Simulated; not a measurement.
Reactions of C4H8O (`CC1(C)CO1`).

Computed with an electronic-structure code on PBE0-D4/def2-TZVP structures; ΔE is electronic, products minus reactants. CCSD(T)/CBS is the MP2 limit (def2-TZVPP, def2-QZVPP) plus CCSD(T) − MP2 in def2-TZVPP, frozen cores. This one scheme is used for every species. Functionals use def2-TZVPP. Elements past krypton have def2 core potentials. For Te outer-core shells are correlated without core-valence functions, which leaves a few kJ/mol of doubt a bond. One conformer a species, not always the lowest.

```tsv
reaction	CCSD(T)/CBS(def2) (kJ/mol)
`CC1(C)CO1` + `OB(O)[Te][SiH3]` → `C[SiH2][Te]B(O)O` + `CC1CO1`	-27
`CC1(C)CO1` + `N[SiH2][SiH3]` → `CN[SiH2][SiH3]` + `CC1CO1`	?
`CC1(C)CO1` + `CCC(C)C(C)C` → `CC(C)C(C)C(C)C` + `CC1CO1`	25
`CC1(C)CO1` + `FCS[SiH3]` → `CC(F)S[SiH3]` + `CC1CO1`	3
```

Fill in the missing values. (An estimate is asked.)

Computed: `CC1(C)CO1` + `N[SiH2][SiH3]` → `CN[SiH2][SiH3]` + `CC1CO1`: +61.4 kJ/mol.

Largest T1 diagnostic: 0.012, for `OB(O)[Te][SiH3]`.

Wall-clock times of runs on species here: PBE0-D4/def2-TZVP vibrational analysis (4 runs), 86 s to 3.2 min each. They ran on 2 to 4 threads of AMD EPYC 7B13 or Arm Neoverse V1 (where recorded). Some shared hosts; development build.
